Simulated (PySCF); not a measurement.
PySCF input (M06-2X/6-311+G**):

```python
from pyscf import gto, dft

mol = gto.M(
    atom='''
    C     1.54950300    0.03541400   -0.03666900
    C     0.07274300    0.11773600    0.06451600
    C    -0.96170200    0.80437000    0.49431800
    C    -1.13702000   -0.61306400   -0.30811000
    H     1.94832700   -0.87013100    0.44491600
    H     1.89228500    0.00110100   -1.08181000
    H     2.02253800    0.90412700    0.44170100
    H    -1.47315800   -1.50156500    0.24513700
    H    -1.53113500   -0.60026800   -1.33427500
    ''',
    basis='6-311+g**',
    charge=-1,
    spin=0,
    verbose=4,
)

mf = dft.RKS(mol, xc='m062x')
mf.grids.level = 4
mf.conv_tol = 1e-9
mf.max_cycle = 100
mf.max_memory = 1500
mf.kernel()
if not mf.converged:
    mf = mf.newton()
    mf.kernel(mf.make_rdm1())
mf.dip_moment()
```

Output:

```
PySCF version 2.14.0

[INPUT] verbose = 4
[INPUT] num. atoms = 9
[INPUT] num. electrons = 30
[INPUT] charge = -1
[INPUT] spin (= nelec alpha-beta = 2S) = 0
[INPUT] symmetry False subgroup None
[INPUT] Mole.unit = angstrom
[INPUT] Symbol           X                Y                Z      unit          X                Y                Z       unit  Magmom
[INPUT]  1 C      1.549503000000   0.035414000000  -0.036669000000 AA    2.928136299192   0.066922760975  -0.069294367262 Bohr   0.0
[INPUT]  2 C      0.072743000000   0.117736000000   0.064516000000 AA    0.137464347479   0.222488795002   0.121917570652 Bohr   0.0
[INPUT]  3 C     -0.961702000000   0.804370000000   0.494318000000 AA   -1.817353393446   1.520039002816   0.934125638443 Bohr   0.0
[INPUT]  4 C     -1.137020000000  -0.613064000000  -0.308110000000 AA   -2.148656398153  -1.158523056830  -0.582243516240 Bohr   0.0
[INPUT]  5 H      1.948327000000  -0.870131000000   0.444916000000 AA    3.681804431095  -1.644309282494   0.840769388437 Bohr   0.0
[INPUT]  6 H      1.892285000000   0.001101000000  -1.081810000000 AA    3.575900399623   0.002080588463  -2.044324618816 Bohr   0.0
[INPUT]  7 H      2.022538000000   0.904127000000   0.441701000000 AA    3.822042896526   1.708552411825   0.834693918947 Bohr   0.0
[INPUT]  8 H     -1.473158000000  -1.501565000000   0.245137000000 AA   -2.783865158212  -2.837546608233   0.463241792998 Bohr   0.0
[INPUT]  9 H     -1.531135000000  -0.600268000000  -1.334275000000 AA   -2.893425809736  -1.134342121340  -2.521414324854 Bohr   0.0

nuclear repulsion = 100.064088835559
number of shells = 60
number of NR pGTOs = 180
number of NR cGTOs = 118
basis = 6-311+g**
ecp = {}

******** <class 'pyscf.dft.rks.RKS'> ********
method = RKS
initial guess = minao
damping factor = 0
level_shift factor = 0
DIIS = <class 'pyscf.scf.diis.CDIIS'>
diis_start_cycle = 1
diis_space = 8
diis_damp = 0
SCF conv_tol = 1e-09
SCF conv_tol_grad = None
SCF max_cycles = 100
direct_scf = True
direct_scf_tol = 1e-13
XC library pyscf.dft.libxc version 7.1.2
    S. Lehtola, C. Steigemann, M. J. T. Oliveira, and M. A. L. Marques,  SoftwareX 7, 1–5 (2018)
XC functionals = m062x
    Y. Zhao and D. G. Truhlar,  Theor. Chem. Acc. 120, 215 (2008)
    Y. Zhao and D. G. Truhlar,  Theor. Chem. Acc. 120, 215 (2008)
radial grids:
    Treutler-Ahlrichs [JCP 102, 346 (1995); DOI:10.1063/1.469408] (M4) radial grids

becke partition: Becke, JCP 88, 2547 (1988); DOI:10.1063/1.454033
pruning grids: <function nwchem_prune>
grids dens level: 4
symmetrized grids: False
atomic radii adjust function: <function treutler_atomic_radii_adjust>
small_rho_cutoff = 0
Set gradient conv threshold to 3.16228e-05
Initial guess from minao.
tot grids = 192976
init E= -155.798447563682
  HOMO = -0.240479686293873  LUMO = -0.0148136046346536  gap/eV = 6.14069
cycle= 1 E= -155.205914879425  delta_E= 0.593  |g|= 0.453  |ddm|= 2.81
  HOMO = 0.0754627407946131  LUMO = 0.135816657972946  gap/eV = 1.64231
cycle= 2 E= -155.187325779466  delta_E= 0.0186  |g|= 0.551  |ddm|= 9.99
  HOMO = -0.0343296814439462  LUMO = 0.147238347032786  gap/eV = 4.94072
cycle= 3 E= -155.281579544831  delta_E= -0.0943  |g|= 0.0623  |ddm|= 8.68
  HOMO = -0.0382683934130981  LUMO = 0.145270442902657  gap/eV = 4.99435
cycle= 4 E= -155.282092907289  delta_E= -0.000513  |g|= 0.0492  |ddm|= 0.49
  HOMO = -0.0388137840328078  LUMO = 0.145360472736922  gap/eV = 5.01164
cycle= 5 E= -155.2826771297  delta_E= -0.000584  |g|= 0.0066  |ddm|= 0.238
  HOMO = -0.0384228357590573  LUMO = 0.145219747456121  gap/eV = 4.99717
cycle= 6 E= -155.282689244261  delta_E= -1.21e-05  |g|= 0.00278  |ddm|= 0.0557
  HOMO = -0.0381659341597924  LUMO = 0.145149884186644  gap/eV = 4.98828
cycle= 7 E= -155.282691374261  delta_E= -2.13e-06  |g|= 0.000566  |ddm|= 0.0262
  HOMO = -0.0381609064320934  LUMO = 0.145152343713075  gap/eV = 4.98821
cycle= 8 E= -155.282691507775  delta_E= -1.34e-07  |g|= 0.00026  |ddm|= 0.00947
  HOMO = -0.0381580714138394  LUMO = 0.145148785161972  gap/eV = 4.98803
cycle= 9 E= -155.28269153078  delta_E= -2.3e-08  |g|= 9.29e-05  |ddm|= 0.0033
  HOMO = -0.0381609389676179  LUMO = 0.145147591219907  gap/eV = 4.98808
cycle= 10 E= -155.282691534158  delta_E= -3.38e-09  |g|= 9.89e-06  |ddm|= 0.0013
  HOMO = -0.0381604509649023  LUMO = 0.145147670362135  gap/eV = 4.98807
cycle= 11 E= -155.282691534271  delta_E= -1.13e-10  |g|= 3.03e-06  |ddm|= 0.000146
  HOMO = -0.0381614203803302  LUMO = 0.14514797040103  gap/eV = 4.98810
Extra cycle  E= -155.282691534274  delta_E= -2.79e-12  |g|= 2.77e-06  |ddm|= 7.8e-05
converged SCF energy = -155.282691534274

WARN: System has nonzero charge -1; the dipole moment is origin-dependent.
Location of origin: [0. 0. 0.]

Dipole moment(X, Y, Z, Debye):  4.29694, -2.60085, -1.64192
```

The dipole moment of an ion depends on the origin.

The geometry given is a B3LYP-D3(BJ)/def2-TZVP minimum.
